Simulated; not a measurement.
Computed order of ionisation of bromine. At each step one electron was removed from each of the four highest sub-shells of the ion before, moves of one valence electron (up to charge 6) and the configuration listed by NIST were tried, and the lowest configuration was kept. Code: a radial shooting solver on a logarithmic mesh with Libxc functionals. Model: Dirac Kohn-Sham, BLYP, spin-unpolarised, spherical densities, finite nucleus; Fermi nuclear charge, rms radius of each element as measured or else 0.836 A^(1/3) + 0.57 fm. Sub-shells are occupied by j as written (lower j first in brackets).

species        lowest configuration found  NIST configuration  margin to the next tried (eV)  IE (eV)  NIST IE (eV)       kind
Br       [Ar] 3d10 4s2 4p(1/2: 2, 3/2: 3)                same                              -   12.190        11.814       exp.
Br+      [Ar] 3d10 4s2 4p(1/2: 2, 3/2: 2)                same                          0.576   22.354        21.591       exp.
Br2+     [Ar] 3d10 4s2 4p(1/2: 2, 3/2: 1)                same                          0.654   33.559         34.87       exp.
Br3+     [Ar] 3d10 4s2 4p(1/2: 2, 3/2: 0)                same                          0.736   46.440         47.78       exp.
Br4+     [Ar] 3d10 4s2 4p(1/2: 1, 3/2: 0)                same                         14.501   59.400         59.60       exp.
Br5+                        [Ar] 3d10 4s2                same                         15.133   88.727         87.39       exp.
Br6+                        [Ar] 3d10 4s1                same                         15.820   104.17         103.0  semi-emp.
Br7+                            [Ar] 3d10                same                         67.913   192.43         192.6       exp.
Br8+              [Ar] 3d(3/2: 4, 5/2: 5)                same                          1.189   227.95           224     theory
Br9+              [Ar] 3d(3/2: 4, 5/2: 4)                same                          1.258   265.36           261     theory
Br10+             [Ar] 3d(3/2: 4, 5/2: 3)                same                          1.331   304.60           301     theory
Br11+             [Ar] 3d(3/2: 4, 5/2: 2)                same                          1.406   345.59           338     theory
Br12+             [Ar] 3d(3/2: 4, 5/2: 1)                same                          1.485   388.30           393     theory
Br13+             [Ar] 3d(3/2: 4, 5/2: 0)                same                          1.567   434.32           436     theory

Reference values: NIST Atomic Spectra Database (exp. = measured, semi-emp. = semi-empirical, theory = theoretical value adopted there). Spin polarisation and multiplet splitting are left out, so open shells lie too high by an amount that depends on their filling.

Beside tabulated values, note that spin-unpolarised runs miss the spin-polarisation part of the exchange energy of open shells.

Run times: 15 timed runs behind this took 0.1 to 5.1 s of wall time each (median 0.11 s), on one thread (processor not recorded).
